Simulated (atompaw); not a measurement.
**Building the PAW (atompaw) potential for La (Z = 57) (PBEsol, scalar-relativistic).**

Input for atompaw 4.2.0.5:

```
La 57
GGA-PBESOL scalarrelativistic loggrid 2001 logderivrange -4 5 226
6 6 5 4 0 0
6 0 1
6 1 0
5 2 1
4 3 0
0 0 0
c
c
c
c
c
v
c
c
c
v
v
c
c
v
v
3
3.00 2.40 2.10 1.60
y
0.6
n
n
y
4.45
n
y
-0.1
n
custom rrkj vanderbiltortho sinc
4 1 troulliermartins
3.00
3.00
2.15
3.00
3.00
3.00
2.05
2.05
PWSCFOUT
UPFDX 0.0125d0 UPFXMIN -7.d0 UPFZMESH 57.d0
END
```

Command:

```bash
atompaw < La.input > La.log
```

The program printed (summary file):

```
[... start of the log left out ...]
         rc =    3.0002549468383508
        irc =         1512
   rc_shape =    2.4039559782410538
    rc_vloc =    2.1018600864415675
    rc_core =    1.6067821800160784
   Vloc: Norm-conserving Troullier-Martins with l= 4;e=   1.0000E+00
   Projector type: RRKJ pseudization + Vanderbilt ortho.
   Sinc^2 compensation charge shape zeroed at   2.4040E+00

 Number of basis functions     8
 No.   n  nodes  l      Energy         Cp coeff         Occ
  1    6    5    0   -0.6153700E+00  0.1855798E+00  0.1000000E+01
  2  999    6    0    0.6000000E+00  0.5690088E+00  0.0000000E+00
  3    5    3    1   -0.2073943E+01 -0.3007080E+01  0.6000000E+01
  4    6    4    1   -0.3957202E+00 -0.4809349E+01  0.0000000E+00
  5    5    2    2   -0.6268843E+00  0.1486128E+01  0.1000000E+01
  6  999    3    2    0.4450000E+01  0.1384944E+00  0.0000000E+00
  7    4    0    3   -0.7517497E+00 -0.3015570E+01  0.0000000E+00
  8  999    1    3   -0.1000000E+00 -0.1327310E+01  0.0000000E+00

 Eigenvalues of overlap operator (in the basis of projectors):
    1       -2.19072156E-01
    2       -5.93749726E-02
    3        8.94421588E-01
    4        2.27890387E+00
    5        2.61312884E+00
    6        1.66892557E+01
    7        1.98427988E+01
    8        5.34601757E+01

The overlap operator has at least one negative eigenvalue!
It might be not positive definite...
Program is stopping.
This probably means that your projectors are too similar
or that your PAW basis is incomplete.
Advice: try to change your input parameters (f.i. : reference energies).
```

The run stopped because the overlap operator built from these waves and projectors is not positive definite.

The run took about 9.8 s on one core of a shared server CPU.
